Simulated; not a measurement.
Complexes of Mn with 3 d electrons: PBE0-D4/def2-TZVP single points on relaxed structures, gas phase. HOMO and LUMO are taken over both spins. Levels of anions in sets without diffuse functions are rough. Names give formal oxidation states. The structures are stationary points that may keep the symmetry of their start. Remarks come from the PBE and PBE0 runs and from stability tests at other levels; not every state was tested. A HOMO above zero means that the electron is unbound at that level and held by the basis, or that self-interaction error raises the level; the energy of removing that electron tells which.

Question: Estimate the order by gap (eV), lowest first.
A. [Mn(H2O)(CN)5]- (C5H2MnN5O⁻) (quartet)
B. trans-MnBr2(acac)2 (C10H14Br2MnO4) (quartet)
C. [Mn(NCS)6]2- (MnC6S6N6²⁻) (quartet)
D. cis-MnF2(acac)2 (C10H14F2MnO4) (quartet)
E. [Mn(CN)(H2O)5]3+ (CH10MnNO5³⁺) (quartet)

Answer: C (2.83), B (3.07), E (3.22), D (3.91), A (4.75).

In full:

```
                           species  atoms    state         geometry  HOMO (eV)  LUMO (eV)  gap (eV)  point group (within 0.1 Å)                              remarks
    [Mn(CN)(H2O)5]3+ (CH10MnNO5³⁺)     18  quartet  PBE-D4/def2-SVP     -22.83     -19.61      3.22                         C2v  spin-contaminated (⟨S²⟩ up to 3.91)
    cis-MnF2(acac)2 (C10H14F2MnO4)     31  quartet  PBE-D4/def2-SVP      -7.07      -3.15      3.91                          C2                                    –
 trans-Mn(OH)2(acac)2 (C10H16MnO6)     33  quartet  PBE-D4/def2-SVP      -6.73      -2.84      3.88                           –                                    –
      [Mn(H2O)(CN)5]- (C5H2MnN5O⁻)     14  quartet  PBE-D4/def2-SVP      -5.81      -1.07      4.75                          Cs                                    –
         [Mn(NCS)6]2- (MnC6S6N6²⁻)     19  quartet  PBE-D4/def2-SVP      -1.31       1.52      2.83                          Oh       HOMO above zero at PBE or PBE0
trans-MnBr2(acac)2 (C10H14Br2MnO4)     31  quartet  PBE-D4/def2-SVP      -6.92      -3.85      3.07                         D2h  spin-contaminated (⟨S²⟩ up to 3.92)
  fac-[Mn(CN)3(NH3)3]+ (C3H9MnN6⁺)     19  quartet  PBE-D4/def2-SVP     -13.12      -8.37      4.75                           –  spin-contaminated (⟨S²⟩ up to 3.88)
  cis-MnBr2(acac)2 (C10H14Br2MnO4)     31  quartet  PBE-D4/def2-SVP      -6.89      -3.78      3.11                          C2  spin-contaminated (⟨S²⟩ up to 3.97)
```

The gap (eV) runs from 2.83 ([Mn(NCS)6]2-) to 4.75 ([Mn(H2O)(CN)5]-).

Wall-clock times, where recorded: PBE0-D4/def2-SVP single point (3 runs, 19 to 31 atoms), 8.1 to 17 s each on one NVIDIA H100 GPU, with 2 threads; PBE0-D4/def2-TZVP single point (13 runs, 14 to 33 atoms), 9.5 to 39 s each on 2 to 8 threads, plus one NVIDIA H100 GPU for 9 of the runs; PBE-D4/def2-SVP relaxation (8 runs, 14 to 33 atoms), 14 s to 2.4 min each on 2 to 8 threads, plus one NVIDIA H100 GPU for 5 of the runs. They ran on 2 to 8 threads of various AMD EPYC and Intel Xeon processors, plus one NVIDIA H100 GPU for 17 of the runs. Launch command of the longest: `dft run in.yaml --threads 8 --pin off --events-out ev --progress --plain --max-ram 19148MiB`. The times give a sense of scale, and aren't a controlled comparison. The hosts and some GPUs were shared, so the times are rough. The program was a development build.
